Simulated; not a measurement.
Reaction (ligand exchange at the Hf–O bond): `C[O][Hf]1234([OH])([N](C)C)[C@H]5[C@@H]1[C@@H]2[C@@H]3[C@H]54` + HCl → `C[O][Hf]1234([Cl])([N](C)C)[C@H]5[C@@H]1[C@@H]2[C@@H]3[C@H]54` + H₂O

Computed with an electronic-structure code on PBE0-D4/def2-TZVP structures; ΔE is electronic, products minus reactants. CCSD(T)/CBS adds triple-zeta CCSD(T) − MP2 to the extrapolated MP2 energy (def2 sets, frozen cores). This one scheme is used for every species. Functionals use def2-TZVPP. Elements past krypton have def2 core potentials. For Hf outer-core shells are correlated without core-valence functions, which leaves a few kJ/mol of doubt a bond. Each species was taken in one conformer, which may not be the lowest.

`C[O][Hf]1234([OH])([N](C)C)[C@H]5[C@@H]1[C@@H]2[C@@H]3[C@H]54`:

Z-matrix (Å, degrees):
```
Hf
C 1 2.555
C 1 2.561 2 53.0
C 1 3.131 2 100.5 3 156.9
N 1 2.048 2 107.2 3 135.8
C 1 2.534 2 32.2 3 78.1
C 1 2.576 2 32.0 3 -36.6
O 1 1.927 2 91.8 3 -122.0
O 1 1.976 2 137.4 3 0.3
C 1 3.041 2 107.8 3 110.5
C 1 3.260 2 84.4 3 -117.7
C 1 2.528 2 53.4 3 40.6
H 2 1.081 1 117.6 3 159.7
H 3 1.080 1 116.6 2 -160.1
H 4 1.101 1 128.9 2 -175.8
H 4 1.092 1 79.6 2 79.9
H 4 1.102 1 119.0 2 -25.0
H 6 1.080 1 117.0 2 123.1
H 7 1.081 1 118.2 2 -122.2
H 9 0.956 1 129.7 2 -172.8
H 10 1.095 1 76.1 2 -97.2
H 10 1.101 1 129.9 2 162.2
H 10 1.102 1 119.8 2 5.3
H 11 1.098 1 99.7 2 15.8
H 11 1.096 1 118.7 2 -101.0
H 11 1.096 1 113.6 2 130.6
H 12 1.081 1 116.9 2 160.1
```

HCl:

Cartesian coordinates in Å:
```
Cl 0.179 0.598 0.139
H -0.179 -0.598 -0.139
```

`C[O][Hf]1234([Cl])([N](C)C)[C@H]5[C@@H]1[C@@H]2[C@@H]3[C@H]54`:

Cartesian coordinates in Å:
```
C 1.583 -2.841 -0.582
O 1.158 -1.526 -0.706
Hf 0.678 0.257 -0.207
Cl 2.307 1.739 -1.166
N -0.995 0.576 -1.318
C -1.712 -0.398 -2.102
C -1.656 1.856 -1.308
C -0.077 -0.532 2.063
C -0.702 0.716 1.844
C 0.303 1.705 1.828
C 1.547 1.071 2.057
C 1.311 -0.307 2.209
H 0.925 -3.508 -1.149
H 1.576 -3.163 0.467
H 2.600 -2.953 -0.970
H -1.820 -0.067 -3.145
H -2.726 -0.572 -1.710
H -1.184 -1.353 -2.109
H -1.756 2.261 -2.324
H -1.087 2.593 -0.730
H -2.666 1.798 -0.874
H -0.575 -1.490 2.114
H -1.759 0.879 1.696
H 0.156 2.764 1.670
H 2.509 1.560 2.078
H 2.062 -1.066 2.375
```

H₂O:

```xyz
3

O    -0.170    0.287   -0.201
H    -0.512   -0.595   -0.038
H     0.682    0.308    0.239
```

```json
{"level": "BHLYP-D4", "ΔE (kJ/mol)": "-62.8"}
{"level": "r2SCAN", "ΔE (kJ/mol)": "-59.7"}
{"level": "PBE0", "ΔE (kJ/mol)": "-62.0"}
{"level": "RPA@PBE/def2-TZVPP", "ΔE (kJ/mol)": "-56.3"}
{"level": "CCSD(T)/def2-SVP", "ΔE (kJ/mol)": "-51.0"}
{"level": "HF/def2-QZVPP", "ΔE (kJ/mol)": "-62.7"}
{"level": "HF/CBS(def2)", "ΔE (kJ/mol)": "-62.8"}
{"level": "MP2/CBS(def2)", "ΔE (kJ/mol)": "-71.5"}
```

Question: What does CCSD(T)/CBS give? (Estimate.)

Answer: Computed: -64.6 kJ/mol. The listed levels differ from it by 1.8, 4.9, 2.6, 8.3, 13.6, 1.9, 1.8, -6.9 kJ/mol.

Largest T1 diagnostic among the species: 0.014.

From PBE to PBE0 (25 % exact exchange), in def2-TZVPP and without D4, ΔE moves by −6.1 kJ/mol. At CCSD(T), def2-SVP lies +13.7 kJ/mol from the extrapolated value and def2-TZVPP +3.7 kJ/mol. The D4 term adds −4.7 kJ/mol with B3LYP and −2.7 kJ/mol with PBE0; it sums over pairs of atoms, weighted by their polarisabilities, and B3LYP, whose exchange is more repulsive, gets the larger term.

B3LYP here is the variant with VWN-RPA as its local correlation; programs differ in this.

CCSD(T)/CBS has its own doubt, a few kJ/mol and more with outer-core shells, so smaller differences from it don't rank the levels.

Wall times of runs on species here (2 to 27 atoms): PBE0-D4/def2-TZVP vibrational analysis (2 runs), 0.8 to 1.5 s each on 2 threads; CCSD(T)/def2-QZVPP single point (2 runs), 0.95 to 1.4 s each on 2 threads; BHLYP-D4/def2-TZVPP single point (4 runs), 0.25 to 6.5 s each on 2 to 11 threads, plus one NVIDIA H100 GPU for 2 of the runs; CCSD(T)/def2-SVP single point (4 runs), 0.1 to 11 s each on 2 to 11 threads, plus one NVIDIA H100 GPU for 2 of the runs; PBE0-D4/def2-TZVP relaxation (4 runs), 0.65 to 75 s each on 2 to 11 threads, plus one NVIDIA H100 GPU for 2 of the runs; CCSD(T)/def2-TZVPP single point (4 runs), 0.25 s to 1.7 min each on 2 to 11 threads, plus one NVIDIA H100 GPU for 2 of the runs. The processor was AMD EPYC 7R13 (where recorded). Some hosts were shared, and the program was a development build.
